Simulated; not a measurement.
The numbers below are computed, except where a source is named.
Pt10+, configuration [Kr] 4d10 4f14 5s2 5p5 5d1 (not the ground configuration).

Level of theory: scalar-relativistic Kohn-Sham, r2SCAN, spin-polarised, spherical densities, finite nucleus; open shells are filled with parallel spins first (spin-orbit coupling, left out, can overturn this in heavy ions); meta-GGA in the generalised Kohn-Sham scheme; Fermi nuclear charge, rms radius 5.427 fm (a radial shooting solver on a logarithmic mesh with Libxc functionals).

Energy parts (hartree):
total: -18383.3794
kinetic: 20497.2248
electron-nucleus: -45240.1218
Hartree: 6708.0838
exchange-correlation: -348.5662

Orbitals (lengths in bohr, moments of r in powers of bohr):
orbital  occ.  eigenvalue (hartree)      <r>       <r^4>      <r^2>  <1/r>
1s up       1             -2891.207  0.01715   4.525e-07  0.0004063  93.91
1s down     1             -2891.198  0.01715   4.525e-07  0.0004063  93.91
2s up       1             -514.2895  0.07234  0.00006661   0.006201  22.03
2s down     1             -514.2805  0.07234  0.00006661   0.006201  22.03
2p up       3             -446.5518  0.06523  0.00005371   0.005203  19.67
2p down     3             -446.5408  0.06523  0.00005371   0.005203  19.67
3s up       1             -126.0835   0.1869    0.002407    0.03996  8.179
3s down     1             -126.0800   0.1869    0.002407    0.03996  8.178
3p up       3             -106.2660   0.1880    0.002637    0.04100  7.475
3p down     3             -106.2607   0.1880    0.002637    0.04099  7.475
3d up       5             -84.72595   0.1704    0.002034    0.03401  7.032
3d down     5             -84.71728   0.1704    0.002034    0.03401  7.031
4s up       1             -32.30296   0.4148     0.05437     0.1941  3.491
4s down     1             -32.28882   0.4149     0.05435     0.1941  3.490
4p up       3             -25.77032   0.4412     0.07236     0.2211  3.161
4p down     3             -25.75723   0.4411     0.07222     0.2211  3.160
4d up       5             -17.79064   0.4670      0.1006     0.2520  2.831
4d down     5             -17.77464   0.4667      0.1000     0.2515  2.832
4f up       7              -8.92212   0.5073      0.1904     0.3102  2.412
4f down     7              -8.89798   0.5053      0.1855     0.3071  2.418
5s up       1              -9.90176   0.9162       1.225     0.9354  1.474
5s down     1              -9.78738   0.9132       1.213     0.9299  1.482
5p up       3              -8.03371    1.017       1.880      1.154  1.304
5p down     2              -7.90872    1.014       1.870      1.150  1.309
5d up       1              -5.69732    1.197       3.740      1.609  1.086
5d down     0              -5.56811    1.197       3.766      1.610  1.087

The highest occupied level is 5d up at -155.03 eV. The spin density at the nucleus is -15.37 e/bohr^3 (1s -3.47, 2s -0.46, 3s 3.09, 4s 6.46, 5s -20.98). The electron density at the nucleus is 2.116e+06 e/bohr^3 (large components only). The density falls to 0.001 e/bohr^3 at r = 2.33 bohr. Summed over all electrons, <r^2> = 18.50 bohr^2, which gives a Langevin (diamagnetic) susceptibility term of -14.7 x 10^-6 cm^3/mol. Spin moment in Bohr magnetons: 2.

The calculation behind this took 0.31 s of wall time on one thread (processor not recorded).
